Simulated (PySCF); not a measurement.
Estimate the missing entries of this data sheet.

Al(NCMe)F3, C2H3AlF3N.
Cartesian coordinates in Å at the PBE0-D3(BJ)/def2-SVP level; atoms count from 1:
```
atom  x, y, z in Å
Al1    0.026   -0.006   -2.366
N2     0.034   -0.003   -0.373
C3     0.017   -0.007    0.776
C4    -0.002   -0.010    2.219
H5    -1.042   -0.064    2.573
H6     0.464    0.911    2.596
H7     0.557   -0.879    2.595
F8     1.659   -0.008   -2.685
F9    -0.793    1.412   -2.668
F10   -0.795   -1.423   -2.662
```

```tsv
property	level	value
rotational constants A, B, C	PBE0-D3(BJ)/def2-SVP	3.243, 1.071, 1.070 GHz
dipole moment	B3LYP/def2-SVPD	9.92 D
HOMO energy	B3LYP/def2-SVPD	?
LUMO energy	B3LYP/def2-SVPD	-1.76 eV
lowest singlet excitation	TDDFT B3LYP/def2-SVPD	?
strongest line among the 15 lowest singlet transitions	TDDFT B3LYP/def2-SVPD	?
lowest triplet excitation (Tamm–Dancoff)	TDA B3LYP/def2-SVPD	?
static isotropic polarisability	B3LYP/def2-SVPD	?
electronic spatial extent ⟨r²⟩ about the centre of nuclear charge	B3LYP/def2-SVPD	?
13C chemical shifts (computed TMS as zero) by class	GIAO B3LYP/pcSseg-1 (pcSseg-2 on Al)	120.0 (C3), 0.2 (C4) ppm
1H chemical shifts (computed TMS as zero) by class	GIAO B3LYP/pcSseg-1 (pcSseg-2 on Al)	2.35 (H5/H6/H7) ppm
isotropic shieldings of nuclei other than C and H, by class	GIAO B3LYP/pcSseg-1 (pcSseg-2 on Al)	33 (N2), 361 (F8/F9/F10), 514 (Al1) ppm
core binding energies	ΔSCF SCAN, pcX-2 on the ionised atom, pcseg-1 elsewhere, spin-free X2C	C1s 294.2 (C4), C1s 295.0 (C3), N1s 407.7 (N2), F1s 691.0 (F8/F9/F10), Al1s 1567.9 (Al1) eV
```

Electronic properties: PySCF, gas phase, density fitting.

Task: What is the static isotropic polarisability?

Result: 50.6 au.

Task: What is the electronic spatial extent ⟨r²⟩ about the centre of nuclear charge?

Result: 1136 bohr².

Task: Give the lowest triplet excitation (Tamm–Dancoff).

Result: 6.40 eV.

Task: The strongest line among the 15 lowest singlet transitions?

Result: S6 at 7.75 eV (160 nm, f = 0.095).

Task: The lowest singlet excitation?

Result: 7.29 eV (170 nm, f = 0.004 summed over 2 states within 0.01 eV).

Task: Give the HOMO energy.

Result: -9.88 eV.

The rotational constants are those of a nearly prolate symmetric top. No computed singlet falls in the visible range (750 to 380 nm, 1.65 to 3.26 eV); S1 lies 4.03 eV above its blue end. The polarisability is 7.50 Å³ as a volume (1 au = 0.148185 Å³), or 0.82 au for each of the 62 electrons. The largest Löwdin shares of the HOMO are 0.34 on F8, 0.33 on F9 and 0.33 on F10. The principal polarisabilities are 42.1, 42.1 and 67.6 au; their mean is the isotropic value.

Timing: 4 timed runs behind this (inputs of 10 atoms) took 26 to 73 s of wall time each, on one thread of Intel Xeon at 2.7 GHz. For example: B3LYP/pcSseg-1 Al:pcSseg-2 NMR shielding, 26 s; PBE0-D3(BJ)/def2-SVP geometry optimisation, 45 s; TDDFT B3LYP/def2-SVPD, 45 s. The times give a sense of scale, and aren't a controlled comparison. The hosts were shared with other jobs, which can slow a run.
